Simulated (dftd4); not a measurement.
F3Ge, charge +1, singlet, at a GFN2-xTB geometry (a state made from the parent by changing its charge); D4 for b97d run with dftd4.

Input for dftd4:
```
$ dftd4 mol.xyz --func b97d --charge 1 --json dftd4.json --noedisp --grad

# file mol.xyz
4

F     -1.06955497    -1.29731150     0.03732072
Ge     0.00000000     0.00000000    -0.00000000
F      1.65849644    -0.27790088    -0.02276996
F     -0.58894146     1.57521237    -0.01455076
```

Question: Predict the main parts of the log of this dftd4 run.

Answer: 
```
                    ____  _____ _____     ____  _  _
      -------------|  _ \|  ___|_   _|---|  _ \| || |------------
     |             | | | | |_    | | ___ | | | | || |_           |
     |             | |_| |  _|   | ||___|| |_| |__   _|          |
     |             |____/|_|     |_|     |____/   |_|            |
     |             ===================================           |
     |            E. Caldeweyher, S. Ehlert & S. Grimme          |
     |          Mulliken Center for Theoretical Chemistry        |
     |                    University of Bonn                     |
      -----------------------------------------------------------

Rational (Becke-Johnson) damping: b97d-D4-ATM
---------------------
  s6         1.0000
  s8         1.6946
  s9         1.0000
  a1         0.2890
  a2         4.1341
 alp        16.0000
--------------------

Dispersion energy:      -9.2145317506516E-03 Eh

Gradient norm:           9.7856972155318E-04 Eh/a0
--------------------------------------------------
     #    Z           dE/dx      dE/dy      dE/dz
--------------------------------------------------
     1    9 F    -3.593E-04 -4.358E-04  1.254E-05
     2   32 Ge   -1.260E-13  1.182E-13 -4.277E-16
     3    9 F     5.572E-04 -9.336E-05 -7.649E-06
     4    9 F    -1.979E-04  5.292E-04 -4.888E-06
--------------------------------------------------

Virial:
--------------------------------------------------
      component           x          y          z
--------------------------------------------------
          x       2.693E-03 -6.726E-07 -4.387E-05
          y      -6.726E-07  2.693E-03 -4.127E-05
          z      -4.387E-05 -4.127E-05  1.348E-06
--------------------------------------------------

[Info] Dispersion results written to 'dftd4.txt'
[Info] JSON dump of results written to 'dftd4.json'
```
